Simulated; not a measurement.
The astatine ion At72+, 13 electrons, occupied as [Ne] 3s2 3p1 (the NIST ground configuration). Method: scalar-relativistic Kohn-Sham, SCAN, spin-polarised, spherical densities, finite nucleus; open shells are filled with parallel spins first (spin-orbit coupling, left out, can overturn this in heavy ions); meta-GGA in the generalised Kohn-Sham scheme; Fermi nuclear charge, rms radius 5.5391 fm; computed with a radial shooting solver on a logarithmic mesh with Libxc functionals.

Radial electron density D(r) = 4 pi r^2 rho(r):

r (bohr)  D(r) (e/bohr)  spin D(r)
0.001124          17.34   0.000525
0.001257          20.21   0.000732
0.001395          23.24    0.00100
0.001547          26.66    0.00137
0.001731          30.79    0.00194
0.001921          35.09    0.00267
0.002131          39.83    0.00370
0.002384          45.46    0.00524
0.002645          51.15    0.00727
0.002935          57.27     0.0101
0.003283          64.28     0.0143
0.003642          71.11     0.0198
0.004074          78.67     0.0280
0.004521          85.73     0.0387
0.005016          92.66     0.0532
0.00561           99.72     0.0747
0.006225          105.6      0.102
0.006908          110.7      0.139
0.007726          114.9      0.192
0.008573          117.4      0.257
0.009513          118.3      0.343
0.01064           117.6      0.463
0.01181           115.3      0.605
0.01321           111.6      0.797
0.01465           107.2       1.02
0.01626           102.9       1.28
0.01819           98.88       1.60
0.02018           96.78       1.93
0.02239           96.97       2.27
0.02504           100.3       2.63
0.02779           106.2       2.91
0.03108           115.1       3.10
0.03449           124.4       3.12
0.03827           132.9       2.96
0.0428            138.9       2.54
0.0475            139.7       1.96
0.0527            134.5       1.26
0.05895           122.3      0.525
0.06541           105.9     0.0661
0.07258           86.96     0.0262
0.08118           67.08      0.638
0.09007           51.78       1.85
0.1007            40.42       3.69
0.1118            34.53       5.55
0.124             31.69       7.13
0.1387            29.65       8.06
0.154             26.87       7.97
0.1708            22.52       7.00
0.1911            16.57       5.32
0.212             10.98       3.62
0.2352            6.359       2.16
0.2631            2.996       1.05
0.292             1.261      0.459
0.3266           0.4081      0.155
0.3624           0.1173     0.0467
0.4021          0.02731     0.0114
0.4497         0.004384    0.00194
0.499         0.0006152   0.000289

D(r) has 2 maxima, at r = 0.00959, 0.0456 bohr, and minima at 0.0212 bohr, inside which lie 1.97 electrons.

Time and hardware: the calculation behind this took 0.15 s of wall time on one thread (processor not recorded).
